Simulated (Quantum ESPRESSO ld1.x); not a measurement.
All-electron atom: the einsteinium ion Es2+ in [Rn] 5f11. Method: scalar-relativistic Kohn-Sham, LDA (Slater exchange, Perdew-Wang correlation), spin-polarised, spherical densities, point nucleus; open shells are filled with parallel spins first; computed with ld1.x of Quantum ESPRESSO 7.5.

Radial electron density D(r) = 4 pi r^2 rho(r):

| r (bohr) | D(r) (e/bohr) | spin D(r) |
|---|---|---|
| 0.0005949 | 17.68 | -0.0000143 |
| 0.0006926 | 21.39 | -0.0000172 |
| 0.0008127 | 26.03 | -0.0000207 |
| 0.0009537 | 31.54 | -0.0000250 |
| 0.00111 | 37.69 | -0.0000296 |
| 0.001303 | 45.19 | -0.0000351 |
| 0.001529 | 53.81 | -0.0000412 |
| 0.00178 | 63.05 | -0.0000475 |
| 0.002089 | 73.82 | -0.0000544 |
| 0.002451 | 85.50 | -0.0000614 |
| 0.002854 | 97.14 | -0.0000676 |
| 0.003349 | 109.5 | -0.0000733 |
| 0.003899 | 120.8 | -0.0000771 |
| 0.004575 | 131.4 | -0.0000790 |
| 0.005369 | 139.9 | -0.0000781 |
| 0.00625 | 145.1 | -0.0000745 |
| 0.007335 | 146.9 | -0.0000689 |
| 0.008608 | 144.9 | -0.0000637 |
| 0.01002 | 140.1 | -0.0000633 |
| 0.01176 | 133.7 | -0.0000748 |
| 0.0138 | 128.4 | -0.000109 |
| 0.01606 | 127.5 | -0.000173 |
| 0.01885 | 133.5 | -0.000287 |
| 0.02212 | 147.5 | -0.000458 |
| 0.02576 | 166.1 | -0.000674 |
| 0.03022 | 185.7 | -0.000925 |
| 0.03547 | 197.8 | -0.00107 |
| 0.04129 | 197.1 | -0.000769 |
| 0.04845 | 183.8 | 0.00100 |
| 0.05686 | 166.3 | 0.00665 |
| 0.0662 | 157.7 | 0.0201 |
| 0.07768 | 165.0 | 0.0514 |
| 0.09044 | 182.5 | 0.109 |
| 0.1061 | 194.2 | 0.214 |
| 0.1245 | 183.2 | 0.372 |
| 0.145 | 154.9 | 0.560 |
| 0.1701 | 128.8 | 0.751 |
| 0.1997 | 126.1 | 0.853 |
| 0.2324 | 139.2 | 0.786 |
| 0.2728 | 143.2 | 0.523 |
| 0.3201 | 120.9 | 0.176 |
| 0.3726 | 86.58 | -0.00883 |
| 0.4373 | 59.68 | 0.199 |
| 0.5132 | 50.88 | 0.904 |
| 0.5974 | 50.01 | 1.85 |
| 0.7011 | 45.66 | 2.74 |
| 0.8227 | 36.46 | 3.17 |
| 0.9578 | 27.50 | 3.05 |
| 1.124 | 20.49 | 2.50 |
| 1.319 | 15.35 | 1.78 |
| 1.536 | 11.09 | 1.14 |
| 1.802 | 7.036 | 0.617 |
| 2.098 | 3.972 | 0.302 |
| 2.462 | 1.837 | 0.123 |
| 2.889 | 0.7012 | 0.0429 |
| 3.363 | 0.2319 | 0.0136 |
| 3.947 | 0.05868 | 0.00333 |
| 4.631 | 0.01197 | 0.000616 |
| 5.392 | 0.002164 | 0.0000774 |
| 6.327 | 0.0002829 | 4.07e-07 |

D(r) has 4 maxima, at r = 0.00728, 0.0378, 0.107, 0.260 bohr, and minima at 0.0153, 0.0673, 0.187 bohr, inside which lie 1.82, 10.77, 30.28 electrons.

The calculation behind this needed 1 s of wall time on one thread (processor not recorded).
